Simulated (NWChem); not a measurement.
|  | SMILES | formula | geometry optimised at |
|---|---|---|---|
| A | [Br][Ge][OH] | GeHOBr, singlet | PBE0/def2-SVP |
| B | [F][Be][SeH] | BeHSeF | PBE0/def2-SVP |
| C | [OH][Ge][I] | GeHOI, singlet | PBE0/def2-SVP |
| D | [BeH][SeH] | BeH2Se | PBE0/def2-SVP |

Rank by lowest singlet excitation energy, lowest first, as NWChem gives it at B3LYP/def2-SVPD, TDA; def2 core potentials past Kr. Flexible species stand in one conformer each, which need not be the lowest.

C (3.37 eV), A (3.99 eV), D (4.63 eV), B (5.13 eV)
